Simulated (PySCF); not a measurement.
Structure from NMR data

Molecular formula: C$_{5}$H$_{5}$F$_{3}$O. Simulated spectra:

¹H NMR (600 MHz, computed): δ 6.78 (m, 1H), 6.59 (m, 1H), 6.40 (m, 1H), 6.31 (m, 1H), 5.35 (m, 1H).

¹³C{¹H} NMR (computed): δ 139.4 (CH), 138.4 (CH), 121.5 (CH), 121.0 (CH), 92.9 (CH).

Theoretical values (PySCF 2.14): PBE0/pcSseg-1 with gauge-including orbitals, geometry: GFN2-xTB. One conformer, no relativistic terms, no solvent.

δ = σ(ref) − σ, references computed at the same level: TMS for ¹H (σ = 31.72 ppm) and ¹³C (σ = 186.93 ppm).

Q: Which candidate is it?
A. C=COC(=C)C(F)(F)F
B. FC(F)[C@@H]1C=C[C@@H](F)O1
C. C/C(C=O)=C/C(F)(F)F
D. C=C(O/C=C/F)C(F)F
E. FC(F)=C(F)[C@@H]1CCO1

A: B. 

Rings plus π bonds: 2 (1 ring in the answer). 5 carbon signals for 5 carbons: no two carbons are equivalent. Carbon types of the structure: 5 × CH, which accounts for all hydrogens. δC 139.4, 138.4: alkene CH; an sp2 carbon of a C=C bond. δC 121.5: allylic sp3 CH bonded to F and O; 2 electronegative neighbours deshield it. δC 121.0: sp3 CH bonded to 2 F; 2 electronegative neighbours deshield it. δC 92.9: allylic sp3 CH bonded to O; deshielded by the electronegative neighbour. δH 6.78: hydrogen on an allylic sp3 CH bonded to F and O; its carbon carries F and O, an electronegative neighbour.

The others: C/C(C=O)=C/C(F)(F)F would give 3 signals for carbon-bound and other non-exchanging H, not 5; FC(F)=C(F)[C@@H]1CCO1 has carbons computed at 169.1, 144.3, 80.5, 69.7, 31.7, with a different DEPT pattern; C=COC(=C)C(F)(F)F has carbons computed at 158.2, 152.3, 129.0, 104.1, 94.5, with a different DEPT pattern; C=C(O/C=C/F)C(F)F has carbons computed at 165.9, 154.3, 140.0, 118.7, 93.7, with a different DEPT pattern.

Splittings by ¹⁹F in the carbon and heteronuclear signals aren't shown, as no couplings were computed. Shifts are as computed. Against solution values, carbons near 30 ppm lie about +3 ppm off and those near 130 ppm about +5 ppm. Of 1211 compounds with measured shifts, 218 miss one by over three times the rms of a fit or turn the order of signals round; such compounds aren't used in these exercises. No couplings were computed; multiplicities are counted from neighbouring protons, with m where these are inequivalent, close in shift, in a saturated or five-membered ring or joined by F or P, and br s for small geminal =CH2 splittings.

Timing: 5 timed runs behind this (PBE0/pcSseg-1 NMR shielding; inputs of 14 atoms) took 24 to 76 s of wall time each (median 46 s), on one thread of Arm Neoverse N1 or Arm Neoverse V2 (where recorded). Some hosts were shared with other jobs.
